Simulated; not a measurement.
The numbers below are computed, except where a source is named.
Neutral astatine, configuration [Xe] 4f14 5d10 6s1 6p5 6d1 (not the ground configuration). Code: a radial shooting solver on a logarithmic mesh with Libxc functionals. Model: Dirac Kohn-Sham, Wu-Cohen GGA, spin-unpolarised, spherical densities, finite nucleus; open shells fill j = l - 1/2 first; Fermi nuclear charge, rms radius 5.5391 fm.

Spin-orbit splittings of the eigenvalues, e(l+1/2) - e(l-1/2), with zeta = 2 splitting/(2l+1) and mean radii in bohr:

\begin{tabular}{lrrrrr}
shell & occ. & splitting (eV) & zeta (eV) & <r> j=l-1/2 & <r> j=l+1/2 \\ \hline
2p & 6 & 2600 & 1733 & 0.05196 & 0.06126 \\
3p & 6 & 586.0 & 390.7 & 0.1559 & 0.1728 \\
3d & 10 & 123.3 & 49.30 & 0.1498 & 0.1549 \\
4p & 6 & 146.4 & 97.60 & 0.3633 & 0.3983 \\
4d & 10 & 27.30 & 10.92 & 0.4000 & 0.4111 \\
4f & 14 & 6.495 & 1.856 & 0.4149 & 0.4208 \\
5p & 6 & 29.90 & 19.94 & 0.8343 & 0.9198 \\
5d & 10 & 3.946 & 1.578 & 1.099 & 1.135 \\
6p & 5 & 3.432 & 2.288 & 2.258 & 2.559 \\
6d & 1 & 0.05778 & 0.02311 & 7.379 & 7.930 \\
7p & 0 & 0.1440 & 0.09601 & 8.662 & 9.499 \\
\end{tabular}

Timing: the run behind this took 0.19 s on one thread (processor not recorded).
